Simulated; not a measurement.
Species: Bi2+. Configuration: [Hg] 6p1 (the NIST ground configuration). All-electron calculation, scalar-relativistic Kohn-Sham, PBE, spin-polarised, spherical densities, finite nucleus; open shells are filled with parallel spins first (spin-orbit coupling, left out, can overturn this in heavy ions); Fermi nuclear charge, rms radius 5.5211 fm. Program: a radial shooting solver on a logarithmic mesh with Libxc functionals.

Normalised radial functions P(r) = r R(r), r in bohr:

r	6s up	6p up
0.0008303	0.0330	0.0008
0.001143	0.0413	0.0013
0.001575	0.0510	0.0022
0.002168	0.0619	0.0036
0.002986	0.0732	0.0061
0.004112	0.0834	0.0101
0.005663	0.0896	0.0167
0.007861	0.0873	0.0271
0.01083	0.0708	0.0423
0.01491	0.0347	0.0628
0.02053	-0.0223	0.0864
0.02827	-0.0890	0.1056
0.03894	-0.1351	0.1046
0.05362	-0.1146	0.0632
0.07385	-0.0010	-0.0259
0.1017	0.1502	-0.1251
0.14	0.1831	-0.1421
0.1929	-0.0108	-0.0077
0.2656	-0.2538	0.1816
0.3658	-0.1791	0.1815
0.5037	0.2190	-0.0859
0.6937	0.4175	-0.3326
0.9553	0.0538	-0.2185
1.326	-0.5567	0.2291
1.826	-0.8203	0.6247
2.515	-0.6311	0.7009
3.463	-0.2816	0.4718
4.769	-0.0683	0.1908
6.568	-0.0074	0.0401
9.045	-0.0003	0.0035
12.46	0.0000	0.0001

6s up: eigenvalue -31.035 eV, 5 radial nodes at r = 0.0183, 0.0740, 0.190, 0.428, 0.983 bohr, <r> = 2.07 bohr, 90 % of the charge inside 2.98 bohr. 6p up: eigenvalue -19.594 eV, 4 radial nodes at r = 0.0681, 0.195, 0.463, 1.14 bohr, <r> = 2.62 bohr, 90 % of the charge inside 3.80 bohr.

The calculation behind this needed 0.43 s of wall time on one thread (processor not recorded).
